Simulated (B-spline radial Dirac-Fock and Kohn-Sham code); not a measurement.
Model: independent-particle rates on relativistic LDA orbitals of the hole state (multipoles up to L = 3, Coulomb Auger matrix elements, transition energies from Dirac-Fock). Program: a B-spline atomic structure program. Free neutral atoms.

Question: Order these holes by fluorescence yield, smallest first.
A. Pu M5 (3d5/2)
B. Fl L2 (2p1/2)
C. Lv M4 (3d3/2)
D. Eu M5 (3d5/2)
E. At L2 (2p1/2)

Answer: D (0.00592), A (0.0491), C (0.110), E (0.426), B (0.628).

Values without a named source are computed, but for edge energies of neutral atoms, which are taken from tables.
